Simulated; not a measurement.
Gas-phase electronic energies from the program, PBE0-D4/def2-TZVP geometries. CCSD(T)/CBS adds triple-zeta CCSD(T) − MP2 to the extrapolated MP2 energy (def2 sets, frozen cores). This one scheme is used for every species. DFT in def2-TZVPP. B3LYP here is the variant with VWN-RPA as its local correlation; programs differ in this. Each species was taken in one conformer, which may not be the lowest.

Reaction (ligand exchange at the Si–C bond): `C[Si](F)(F)Cl` + NH₃ → `N[Si](F)(F)Cl` + CH₄

```csv
level,ΔE (kJ/mol)
B3LYP-D4,-62.1
HF/CBS(def2),-72.4
```

(1) What does CCSD(T)/CBS give? (Best estimate.)

Largest T1 diagnostic among the species: 0.011.

Answers

(1) Computed: -59.7 kJ/mol. The listed levels differ from it by -2.4, -12.7 kJ/mol.

From BLYP to BHLYP (50 % exact exchange), in def2-TZVPP and without D4, ΔE moves by −7.6 kJ/mol. In def2-TZVPP, CCSD(T) changes the Hartree–Fock value by +11.8 kJ/mol (the triples alone add +1.5 kJ/mol) and MP2 changes it by +10.4 kJ/mol.

CCSD(T)/CBS has its own doubt, a few kJ/mol and more with outer-core shells, so smaller differences from it don't rank the levels.

Wall times of runs on species here: CCSD(T)/def2-TZVPP single point (4 runs), 0.55 to 46 s each. They ran on 2 to 4 threads of AMD EPYC 7R13 or Intel Xeon Platinum 8488C (where recorded), plus one NVIDIA H100 GPU for one of the runs. Some shared hosts and GPUs; development build.
